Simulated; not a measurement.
The numbers below are computed, except where a source is named.
All-electron atom: Bk+ in [Rn] 5f9 7s1 (the NIST ground configuration). Level of theory: scalar-relativistic Kohn-Sham, r2SCAN, spin-unpolarised, spherical densities, finite nucleus; meta-GGA in the generalised Kohn-Sham scheme; Fermi nuclear charge, rms radius 5.82 fm (estimated from 0.836 A^(1/3) + 0.57 fm) (a radial shooting solver on a logarithmic mesh with Libxc functionals).

Local quantities along the radius. ELF = 1/(1 + alpha^2) is the electron localisation function; alpha = (tau - tau_W)/tau_unif compares the Pauli kinetic energy density with that of the uniform gas. tau is taken from the large components.

```
   r/bohr * ELF (the largest magnitude, 0.999, reaches the edge; | marks zero)
 0.001371 |                                                      *
 0.001622 |                                                      *
 0.001903 |                                                      *
 0.002233 |                                                      *
 0.002642 |                                                      *
   0.0031 |                                                      *
 0.003638 |                                                      *
 0.004304 |                                                      *
  0.00505 |                                                     *
 0.005927 |                                                     *
 0.007011 |                                                    *
 0.008228 |                                                 *
 0.009733 |                                            *
  0.01142 |                                   *
   0.0134 |                          *
  0.01586 |                   *
  0.01861 |                  *
  0.02183 |                     *
  0.02583 |                             *
  0.03031 |                                    *
  0.03557 |                                        *
  0.04208 |                                       *
  0.04938 |                                 *
  0.05841 |                       *
  0.06854 |                  *
  0.08044 |                      *
  0.09515 |                               *
   0.1117 |                                     *
    0.131 |                                    *
    0.155 |                         *
   0.1819 |                *
   0.2152 |                      *
   0.2525 |                                  *
   0.2963 |                                      *
   0.3505 |                                  *
   0.4114 |                     *
   0.4827 |               *
   0.5711 |                         *
   0.6701 |                                  *
   0.7864 |                                *
   0.9303 |                         *
    1.092 |                      *
    1.291 |                        *
    1.515 |                            *
    1.778 |                           *
    2.104 |                    *
    2.469 |           *
    2.897 |     *
    3.427 |   *
    4.022 |      *
     4.72 |              *
    5.583 |                      *
    6.552 |                      *
     7.75 |             *
    9.095 |    *
    10.67 |*
```

On this mesh the ELF has minima near r = 0.019, 0.069, 0.18, 0.48, 1.1, 3.4 bohr, which separate the shells, and maxima near 0.036 (0.74), 0.11 (0.70), 0.30 (0.72), 0.67 (0.63), 1.5 (0.53), 5.6 (0.42).

Self-consistent cycle (total energy in hartree, residual of the potential): 1: -32038.54506, 2e+01; 2: -32049.43293, 7e+00; 3: -32051.39282, 2e+00; 4: -32051.53594, 4e-01; 5: -32051.60118, 3e-01; 6: -32051.64697, 5e-02; 7: -32051.64965, 9e-03; 8: -32051.64966, 8e-04; 9: -32051.64968, 9e-04; 10: -32051.64968, 6e-05; 11: -32051.64968, 2e-05; 12: -32051.64968, 5e-07.

Cost: the run behind this took 0.17 s (wall time) on one thread (processor not recorded).
